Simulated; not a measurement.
Nudged elastic band run: AlH$_{7}$OSSi

input.yaml

```yaml
crystal:
  periodic: [false, false, false]
  atoms:
    - { symbol: Al, position_ang: [0.00743, 0.096737, 0.217691] }
    - { symbol: O, position_ang: [-0.620894, -0.319202, 1.771592] }
    - { symbol: Si, position_ang: [-1.405196, -0.818068, 3.123208] }
    - { symbol: H, position_ang: [-2.659962, -1.560932, 2.792477] }
    - { symbol: H, position_ang: [-0.540372, -1.712672, 3.951308] }
    - { symbol: H, position_ang: [-1.780314, 0.36116, 3.968507] }
    - { symbol: H, position_ang: [1.524584, -0.272611, -0.060749] }
    - { symbol: H, position_ang: [-1.04463, 0.314074, -0.949533] }
    - { symbol: S, position_ang: [0.471413, 2.671315, 0.671296] }
    - { symbol: H, position_ang: [1.169548, 2.487979, 1.81782] }
    - { symbol: H, position_ang: [-0.683007, 2.925019, 1.333181] }
basis:
  gaussian: { orbitals: def2-SVP }
hamiltonian:
  xc: b3lyp
neb:
  order_check: false
  images: 5
  f_tol: 0.03
  max_iterations: 60
  final_atoms:
    - { symbol: Al, position_ang: [-0.03496969, 0.6056859, 0.17056879] }
    - { symbol: O, position_ang: [-0.64315641, 0.42981141, 2.07846012] }
    - { symbol: Si, position_ang: [-1.49846884, -0.65481481, 3.10204221] }
    - { symbol: H, position_ang: [-1.70912135, -1.86265814, 2.26982762] }
    - { symbol: H, position_ang: [-0.65986864, -0.93913592, 4.29624009] }
    - { symbol: H, position_ang: [-2.78037064, -0.02000555, 3.50506489] }
    - { symbol: H, position_ang: [1.161525, -0.43021968, 0.0406603] }
    - { symbol: H, position_ang: [-1.38248745, 0.44757483, -0.65291053] }
    - { symbol: S, position_ang: [0.55500625, 2.76613479, 0.5788875] }
    - { symbol: H, position_ang: [1.84721481, 2.48871357, 0.8772144] }
    - { symbol: H, position_ang: [-0.41670304, 1.34171261, 2.37074261] }
  initial_path:
    images:
      - { positions_ang: [[0.00743, 0.096737, 0.217691], [-0.620894, -0.319202, 1.771592], [-1.405196, -0.818068, 3.123208], [-2.659962, -1.560932, 2.792477], [-0.540372, -1.712672, 3.951308], [-1.780314, 0.36116, 3.968507], [1.524584, -0.272611, -0.060749], [-1.04463, 0.314074, -0.949533], [0.471413, 2.671315, 0.671296], [1.169548, 2.487979, 1.81782], [-0.683007, 2.925019, 1.333181]] }
      - { positions_ang: [[0.00498923, 0.08421944, 0.14107991], [-0.41342837, -0.21709757, 1.88660719], [-1.37388088, -0.69745023, 3.10435227], [-2.51776274, -1.46278813, 2.62037609], [-0.64158678, -1.55193043, 4.0385032], [-1.8531685, 0.48828288, 3.82487901], [1.46658583, -0.15175723, -0.30464361], [-1.14688532, 0.23645072, -0.89667468], [0.3501187, 2.60005665, 0.73974731], [0.99997976, 2.47698542, 1.93279274], [-0.43636092, 2.36782748, 1.54977857]] }
      - { positions_ang: [[0.00254846, 0.07170187, 0.06446883], [-0.20596273, -0.11499314, 2.00162238], [-1.34256576, -0.57683246, 3.08549654], [-2.37556348, -1.36464425, 2.44827519], [-0.74280157, -1.39118886, 4.1256984], [-1.92602301, 0.61540576, 3.68125101], [1.40858766, -0.03090345, -0.54853822], [-1.24914064, 0.15882745, -0.84381636], [0.2288244, 2.52879829, 0.80819861], [0.83041151, 2.46599184, 2.04776548], [-0.18971485, 1.81063595, 1.76637615]] }
      - { positions_ang: [[0.00010769, 0.05918431, -0.01214226], [0.0015029, -0.01288871, 2.11663756], [-1.31125064, -0.45621469, 3.0666408], [-2.23336422, -1.26650038, 2.27617428], [-0.84401635, -1.23044729, 4.2128936], [-1.99887751, 0.74252864, 3.53762302], [1.35058949, 0.08995032, -0.79243283], [-1.35139596, 0.08120417, -0.79095804], [0.1075301, 2.45753994, 0.87664992], [0.66084327, 2.45499826, 2.16273822], [0.05693123, 1.25344443, 1.98297372]] }
      - { positions_ang: [[-0.01158477, 0.24135151, 0.04876142], [-0.21338354, 0.134678, 2.10391175], [-1.3736567, -0.52241473, 3.07844127], [-2.0586166, -1.46521963, 2.27405873], [-0.78263378, -1.1333435, 4.24067576], [-2.25937522, 0.48835058, 3.52677031], [1.28756799, -0.08343968, -0.51473512], [-1.36175979, 0.20332772, -0.74494221], [0.25668882, 2.56040489, 0.77739578], [1.05630045, 2.4662367, 1.73423028], [-0.10094686, 1.28286715, 2.11223002]] }
      - { positions_ang: [[-0.02327723, 0.4235187, 0.1096651], [-0.42826997, 0.28224471, 2.09118594], [-1.43606277, -0.58861477, 3.09024174], [-1.88386898, -1.66393889, 2.27194317], [-0.72125121, -1.03623971, 4.26845793], [-2.51987293, 0.23417251, 3.5159176], [1.2245465, -0.25682968, -0.23703741], [-1.37212362, 0.32545128, -0.69892637], [0.40584753, 2.66326984, 0.67814164], [1.45175763, 2.47747513, 1.30572234], [-0.25882495, 1.31228988, 2.24148632]] }
      - { positions_ang: [[-0.03496969, 0.6056859, 0.17056879], [-0.64315641, 0.42981141, 2.07846012], [-1.49846884, -0.65481481, 3.10204221], [-1.70912135, -1.86265814, 2.26982762], [-0.65986864, -0.93913592, 4.29624009], [-2.78037064, -0.02000555, 3.50506489], [1.161525, -0.43021968, 0.0406603], [-1.38248745, 0.44757483, -0.65291053], [0.55500625, 2.76613479, 0.5788875], [1.84721481, 2.48871357, 0.8772144], [-0.41670304, 1.34171261, 2.37074261]] }
```

Run as:

```bash
$ dft run input.yaml --threads 2 --pin off --max-ram 3072MiB --backend cpu --events-out ev --progress --plain --runs-dir out
```

Output, in part (warnings, iteration lines, the closing report on the highest movable image, with atoms numbered from 0):

```
NEB end point (image 0): max|allowed force component| = 2.948e-2 eV/Å (the criterion of neb.relax_end_points is 1.000e-2)
NEB end point (image 6): max|allowed force component| = 2.652e-2 eV/Å (the criterion of neb.relax_end_points is 1.000e-2)
NEB iter   1: max|band force component| = 7.030e0 eV/Å  barrier→ = 2.2167 eV  barrier← = 2.1576 eV  Δτ_max = 0.1984 Å  (165 SCF iters)
NEB iter   2: max|band force component| = 2.613e0 eV/Å  barrier→ = 1.3095 eV  barrier← = 1.2505 eV  Δτ_max = 0.2000 Å  (133 SCF iters)
NEB iter   3: max|band force component| = 7.944e-1 eV/Å  barrier→ = 0.8074 eV  barrier← = 0.7483 eV  Δτ_max = 0.2000 Å  (136 SCF iters)
NEB iter   4: max|band force component| = 7.822e-1 eV/Å  barrier→ = 0.6365 eV  barrier← = 0.5774 eV  Δτ_max = 0.0997 Å  (133 SCF iters)
NEB iter   5: max|band force component| = 4.262e-1 eV/Å  barrier→ = 0.5565 eV  barrier← = 0.4974 eV  CI = image 3  Δτ_max = 0.1969 Å  (115 SCF iters)
NEB iter   6: max|band force component| = 5.705e-1 eV/Å  barrier→ = 0.5624 eV  barrier← = 0.5034 eV  CI = image 3  Δτ_max = 0.1002 Å  (123 SCF iters)
NEB iter   7: max|band force component| = 3.785e-1 eV/Å  barrier→ = 0.4976 eV  barrier← = 0.4385 eV  CI = image 3  Δτ_max = 0.1997 Å  (116 SCF iters)
NEB iter   8: max|band force component| = 4.805e-1 eV/Å  barrier→ = 0.4400 eV  barrier← = 0.3810 eV  CI = image 3  Δτ_max = 0.1011 Å  (123 SCF iters)
NEB iter   9: max|band force component| = 3.600e-1 eV/Å  barrier→ = 0.4231 eV  barrier← = 0.3641 eV  CI = image 3  Δτ_max = 0.1019 Å  (117 SCF iters)
NEB iter  10: max|band force component| = 3.577e-1 eV/Å  barrier→ = 0.4153 eV  barrier← = 0.3563 eV  CI = image 3  Δτ_max = 0.0518 Å  (116 SCF iters)
NEB iter  11: max|band force component| = 1.866e-1 eV/Å  barrier→ = 0.4114 eV  barrier← = 0.3524 eV  CI = image 3  Δτ_max = 0.0995 Å  (116 SCF iters)
NEB iter  12: max|band force component| = 2.807e-1 eV/Å  barrier→ = 0.4092 eV  barrier← = 0.3502 eV  CI = image 3  Δτ_max = 0.0498 Å  (121 SCF iters)
NEB iter  13: max|band force component| = 1.078e-1 eV/Å  barrier→ = 0.4082 eV  barrier← = 0.3491 eV  CI = image 3  Δτ_max = 0.0333 Å  (117 SCF iters)
NEB iter  14: max|band force component| = 7.906e-2 eV/Å  barrier→ = 0.4079 eV  barrier← = 0.3489 eV  CI = image 3  Δτ_max = 0.1009 Å  (113 SCF iters)
NEB iter  15: max|band force component| = 8.969e-2 eV/Å  barrier→ = 0.4079 eV  barrier← = 0.3488 eV  CI = image 3  Δτ_max = 0.0499 Å  (109 SCF iters)
NEB iter  16: max|band force component| = 7.523e-2 eV/Å  barrier→ = 0.4078 eV  barrier← = 0.3488 eV  CI = image 3  Δτ_max = 0.0501 Å  (108 SCF iters)
NEB iter  17: max|band force component| = 1.046e-1 eV/Å  barrier→ = 0.4078 eV  barrier← = 0.3488 eV  CI = image 3  Δτ_max = 0.0250 Å  (105 SCF iters)
NEB iter  18: max|band force component| = 6.360e-2 eV/Å  barrier→ = 0.4078 eV  barrier← = 0.3488 eV  CI = image 3  Δτ_max = 0.0251 Å  (103 SCF iters)
NEB iter  19: max|band force component| = 7.550e-2 eV/Å  barrier→ = 0.4078 eV  barrier← = 0.3488 eV  CI = image 3  Δτ_max = 0.0125 Å  (100 SCF iters)
NEB iter  20: max|band force component| = 2.692e-2 eV/Å  barrier→ = 0.4078 eV  barrier← = 0.3488 eV  CI = image 3  Δτ_max = 0.0000 Å  (220 SCF iters)
Total energy: -27465.16410640 eV, -1009.3261643532 hartree
Atom 0 at     0.058966     0.332623     0.176421 Å, force    -0.000386     0.000069     0.001956 eV/Å
Atom 1 at    -0.688337     0.283949     1.880484 Å, force    -0.000153     0.000155    -0.005272 eV/Å
Atom 2 at    -1.413361    -0.625359     3.100429 Å, force    -0.000864    -0.000658     0.001949 eV/Å
Atom 3 at    -2.599898    -1.346785     2.562157 Å, force     0.000296    -0.000047     0.000305 eV/Å
Atom 4 at    -0.439262    -1.610630     3.647127 Å, force     0.000252     0.000246     0.000049 eV/Å
Atom 5 at    -1.835047     0.316802     4.173024 Å, force     0.000448     0.000049     0.000047 eV/Å
Atom 6 at     1.545228    -0.210829     0.149087 Å, force     0.000331    -0.000486     0.000004 eV/Å
Atom 7 at    -1.011630     0.066945    -0.956124 Å, force     0.000218    -0.000028     0.000017 eV/Å
Atom 8 at     0.038059     2.698392     0.796287 Å, force     0.000473     0.001259     0.000437 eV/Å
Atom 9 at     1.288395     2.701125     1.316638 Å, force    -0.000091    -0.000277    -0.000091 eV/Å
Atom 10 at    -0.504513     1.566566     1.791269 Å, force    -0.000523    -0.000283     0.000599 eV/Å
Dipole moment:     0.009259     0.018114     0.417870 e Å
```

The run converged. A vibrational analysis at the climbing image gives one clearly imaginary mode, 986i cm⁻¹, and a faint second one (27i cm⁻¹) that may be numerical noise or a soft torsion: probably a first-order saddle point. The orbitals stay closed-shell, which can raise the energy where a bond breaks towards radicals; this wasn't checked here.

Final band (atoms are numbered from 1 in the order of the input):

```
image  path coordinate (Å)  energy (kcal/mol)  S9–H11 (Å)  O2–H11 (Å)
    0                 0.00                0.0        1.35        3.27
    1                 0.74                0.3        1.35        2.93
    2                 1.47                2.0        1.36        2.16
    3                 2.21                9.4        1.60        1.30
    4                 3.21                1.7        2.49        0.98
    5                 4.21                1.5        2.49        0.98
    6                 5.22                1.4        2.49        0.98
```

Run time: 6.9 min on 2 threads of Arm Neoverse N1 (shared host), peak memory 0.25 GiB.
